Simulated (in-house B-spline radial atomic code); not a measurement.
Settings and results of a run for Po II (Po+) (with a hole in an inner shell). Method: Dirac-Kohn-Sham PBE, spherical fractional occupations, Fermi nucleus of rms radius 5.5628 fm. Calculated with an all-electron radial atomic-structure program (B-spline basis).

In the input, a minus or plus after the letter marks the j = l - 1/2 or j = l + 1/2 subshell.

Command:
```bash
python run_scf.py task.json out
```
Settings (nuclear radius in fm, mass in u):
```
Z                84
configuration    1s2 2s2 2p6 3s2 3p6 3d10 4s2 4p6 4d-3 4d+6 4f14 5s2 5p6 5d10 6s2 6p4
hamiltonian      dirac
method           pbe,pbe
spin_polarised   False
nucleus          fermi
rms_radius       5.5628
atomic_mass      208.98243
speed_of_light   137.035999084
```

Output (hartree, bohr):
```
 radial grid: 80 intervals, B-splines of order 8, outer radius 60 bohr

 iter        energy (Eh)    residual
    1      -22221.511735    9.92e-01
    2      -22222.332974    6.01e-02
    3      -22222.434659    2.65e-02
    4      -22222.443163    1.16e-02
    5      -22222.444046    1.71e-03
    6      -22222.444156    6.36e-04
    7      -22222.444168    6.80e-05
    8      -22222.444168    2.60e-05
    9      -22222.444168    3.67e-06
   10      -22222.444168    6.43e-08

 total energy                    -22222.44417
 kinetic                           26078.0824
 electron-nucleus                 -56334.0822
 Hartree                            8438.6920
 exchange-correlation               -405.1364

 first-order corrections (not in the total)
   Gaunt                            30.2040
   retardation                      -3.2029
   frequency dependence             -0.6298
   self-energy                      23.1643
   Uehling                          -5.0749
   Wichmann-Kroll                    0.2412
   recoil                            0.0345

 orbital      occ     eigenvalue          <r>       <r^2>       <1/r>       r_max    small
 1s1/2      2.000     -3420.4436    0.0155421 0.000335752     105.135     0.00948  1.03e-01
 2s1/2      2.000      -618.0090    0.0646776  0.00501921     26.1159     0.05548  2.39e-02
 2p1/2      2.000      -594.4241      0.05291  0.00351633     26.0809     0.04041  2.40e-02
 2p3/2      4.000      -504.1561    0.0620778  0.00469376     20.5235     0.04835  2.10e-02
 3s1/2      2.000      -150.9383     0.168103   0.0324762     9.57159      0.1561  8.09e-03
 3p1/2      2.000      -140.2008     0.158652   0.0294251     9.48596      0.1452  8.04e-03
 3p3/2      4.000      -119.9083     0.175318   0.0357042     8.02862      0.1612  7.15e-03
 3d3/2      4.000      -102.2699     0.152026   0.0271255     7.93029      0.1249  7.04e-03
 3d5/2      6.000       -97.9814     0.157054   0.0288204     7.61128      0.1292  6.81e-03
 4s1/2      2.000       -35.9533     0.369072    0.153871     4.08562      0.3497  2.83e-03
 4p1/2      2.000       -31.2439     0.369303    0.155289     3.97837      0.3467  2.74e-03
 4p3/2      4.000       -26.1737     0.403667    0.185131     3.47691      0.3786  2.40e-03
 4d3/2      3.000       -18.4989     0.405537    0.189766     3.28748      0.3686  2.20e-03
 4d5/2      6.000       -17.5475     0.416325    0.199771     3.17637      0.3781  2.11e-03
 4f5/2      6.000        -7.5595     0.420006    0.209187     2.86675      0.3305  1.76e-03
 4f7/2      8.000        -7.3338     0.425717    0.214807     2.82488      0.3348  1.73e-03
 5s1/2      2.000        -7.0119     0.799753    0.715916     1.74581      0.7476  8.17e-04
 5p1/2      2.000        -5.3244     0.845294    0.803949     1.63059      0.7782  7.31e-04
 5p3/2      4.000        -4.2800     0.928899    0.970924     1.44534       0.851  6.20e-04
 5d3/2      4.000        -1.8623        1.108     1.40791      1.1907      0.9582  4.38e-04
 5d5/2      6.000        -1.7229       1.1437     1.50126      1.1488      0.9853  4.13e-04
 6s1/2      2.000        -1.0039      1.94559     4.25068    0.667707       1.727  1.53e-04
 6p1/2      1.333        -0.6158      2.29109     5.94717    0.560537       1.972  1.08e-04
 6p3/2      2.667        -0.4974      2.57895     7.53853    0.491376        2.21  8.41e-05
```

Run time, properties included: 1.4 s on 1 thread of Arm Neoverse V2 (shared host).

For the Dirac Hamiltonian the kinetic term is c α·p + (β - 1)c².
